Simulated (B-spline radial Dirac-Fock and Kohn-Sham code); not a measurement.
How the binding energies of Bh add up

System: atomic bohrium, configuration 1s2 2s2 2p6 3s2 3p6 3d10 4s2 4p6 4d10 4f14 5s2 5p6 5d10 5f14 6s2 6p6 6d5 7s2 (predicted ground configuration); nuclear rms radius 5.9733 fm (A = 270).

The run's input, task.json:

```json
{"items": [{
  "Z": 107,
  "q": 0,
  "cfg": [[1, 0, 2], [2, 0, 2], [2, 1, 6], [3, 0, 2], [3, 1, 6], [3, 2, 10], [4, 0, 2], [4, 1, 6], [4, 2, 10], [4, 3, 14], [5, 0, 2], [5, 1, 6], [5, 2, 10], [5, 3, 14], [6, 0, 2], [6, 1, 6], [6, 2, 5], [7, 0, 2]],
  "A": 270,
  "rrms": 5.9733,
  "do": ["binding"],
  "screen": [6, 2]
}]}
```

Run with: `python xray_run.py task.json out`

Level of theory: Dirac-Fock (average of configuration) total-energy differences with a finite nucleus, the Breit interaction including its frequency dependence, and self-energy and vacuum-polarisation corrections; a radial atomic solver. Electron correlation is not included. Energies are counted from the vacuum level.

All terms are in eV, carry their sign (relaxation lowers the binding energy) and add up to the binding energy; ⟨r⟩ is the mean radius of the orbital in the initial state.

| subshell | −ε (Koopmans) | relaxation | Breit | self-energy | vacuum polarisation | binding energy | ⟨r⟩ (bohr) |
| --- | --- | --- | --- | --- | --- | --- | --- |
| K | 170240.7 | -125.69 | -828.07 | -655.05 | 210.10 | 168842.0 | 0.011 |
| L1 | 34054.3 | -76.00 | -112.41 | -120.56 | 38.56 | 33783.9 | 0.044 |
| L2 | 33023.3 | -83.40 | -187.29 | -22.02 | 8.05 | 32738.6 | 0.035 |
| L3 | 24626.4 | -73.09 | -85.30 | -11.01 | -1.03 | 24456.0 | 0.047 |
| M1 | 9102.0 | -45.44 | -23.84 | -28.09 | 9.26 | 9013.9 | 0.116 |
| M2 | 8621.0 | -47.60 | -39.77 | -5.92 | 2.16 | 8529.9 | 0.108 |
| M3 | 6596.8 | -41.93 | -16.95 | -3.17 | -0.34 | 6534.4 | 0.130 |
| M4 | 5860.9 | -46.35 | -16.35 | 1.49 | -0.38 | 5799.3 | 0.111 |
| M5 | 5497.7 | -44.67 | -10.89 | 0.63 | -0.34 | 5442.5 | 0.117 |
| N1 | 2579.1 | -24.28 | -6.02 | -7.89 | 2.62 | 2543.5 | 0.249 |
| N2 | 2349.2 | -24.70 | -10.15 | -1.52 | 0.60 | 2313.5 | 0.245 |
| N3 | 1777.7 | -21.68 | -3.64 | -0.78 | -0.12 | 1751.5 | 0.285 |
| N4 | 1420.8 | -22.32 | -3.10 | 0.47 | -0.13 | 1395.7 | 0.277 |
| N5 | 1323.7 | -21.52 | -1.70 | 0.25 | -0.12 | 1300.6 | 0.289 |
| N6 | 854.6 | -23.03 | -0.48 | 0.47 | -0.10 | 831.5 | 0.269 |
| N7 | 827.0 | -22.60 | 0.16 | 0.37 | -0.09 | 804.8 | 0.274 |
| O1 | 652.8 | -12.10 | -1.51 | -2.20 | 0.73 | 637.7 | 0.501 |
| O2 | 551.8 | -11.84 | -2.52 | -0.36 | 0.15 | 537.2 | 0.512 |
| O3 | 396.3 | -10.00 | -0.71 | -0.16 | -0.05 | 385.4 | 0.593 |
| O4 | 247.5 | -9.28 | -0.47 | 0.16 | -0.04 | 237.9 | 0.637 |
| O5 | 224.4 | -8.80 | -0.14 | 0.10 | -0.04 | 215.5 | 0.664 |
| O6 | 50.48 | -7.02 | 0.14 | 0.11 | -0.03 | 43.69 | 0.816 |
| O7 | 46.16 | -6.78 | 0.24 | 0.09 | -0.02 | 39.69 | 0.838 |
| P1 | 113.1 | -4.40 | -0.28 | -0.48 | 0.16 | 108.1 | 1.067 |
| P2 | 77.35 | -3.99 | -0.44 | -0.05 | 0.02 | 72.89 | 1.156 |
| P3 | 47.22 | -2.80 | -0.07 | 0.00 | -0.02 | 44.34 | 1.411 |
| P4,5 | 8.42 | -1.28 | 0.01 | 0.03 | -0.01 | 7.17 | 2.241 |
| Q1 | 9.26 | -0.50 | -0.02 | -0.05 | 0.02 | 8.71 | 2.998 |

For the deepest level, K (1s), the Breit terms make up -0.490 % of the binding energy, QED -0.264 % and orbital relaxation -0.074 %.

Spin-orbit splittings: 2p 8282.6 eV, 3p 1995.5 eV, 3d 356.9 eV, 4p 562.0 eV, 4d 95.16 eV, 4f 26.70 eV, 5p 151.8 eV, 5d 22.40 eV.

Going to the tabulated ground configuration of the next ion removes an electron from P4,5 (6d), computed at 7.17 eV. NIST lists 7.7 ± 0.5 eV as the ionisation energy of this species (semi-empirical), +0.53 eV from the computed value. Where a p, d or f shell is open in either ion the computed value averages over both j values and all terms, while the table refers to the lowest levels; that difference holds spin-orbit splitting (largest in heavy or highly charged ions), term energies where several electrons share open shells, and correlation, and it can reach 10 % or more.
